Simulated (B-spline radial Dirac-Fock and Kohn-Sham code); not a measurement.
## Cf 6p1/2: cross section and angular parameters

System: the Cf atom, [Rn] 5f10 7s2; threshold 38.23 eV (orbital energy of the model). Method: Dirac-Hartree-Slater photoionisation with a Latter tail; cross sections with all multipoles, angular parameters from the dipole term and its interference with E2. Computed with a B-spline atomic structure program.

```
hν (eV)  σ (kb)       β      γ       δ
   73.8    1200   1.859  0.136  -0.004
    113     332   1.619  0.298  -0.006
    157     125   1.263  0.340  -0.001
    173    94.1   1.132  0.329   0.003
    200    61.8   0.917  0.292   0.010
    227    43.3   0.718  0.241   0.018
    264    28.8   0.482  0.166   0.028
    274    26.2   0.426  0.147   0.031
    300    20.8   0.295  0.101   0.037
    327    16.8   0.185  0.061   0.042
    337    15.7   0.151  0.049   0.044
    433    9.10  -0.003  0.014   0.053
    483    7.43   0.012  0.044   0.053
    492    7.19   0.020  0.052   0.052
    927    3.02   0.750  0.546   0.013
    948    2.94   0.779  0.561   0.011
 1253.6    2.15   1.111  0.682  -0.005
   1280    2.10   1.133  0.686  -0.006
   1680    1.54   1.368  0.671  -0.015
   2650       ?       ?      ?       ?
 2984.4   0.746   1.641  0.367  -0.018
   3440   0.612   1.675  0.272  -0.018
   3800   0.530   1.693  0.209  -0.017
   4000   0.492   1.701  0.178  -0.017
   5840   0.276   1.728  0.023  -0.015
   6000   0.264   1.728  0.018  -0.015
 8047.8   0.160   1.719  0.029  -0.014
   8730   0.139   1.713  0.055  -0.014
  12200  0.0747   1.677  0.271  -0.011
  15000  0.0497   1.646  0.491  -0.007
```

Question: Give the values at 2650 eV.

Answer: σ = 0.876 kb, β = 1.604, γ = 0.446, δ = -0.019.
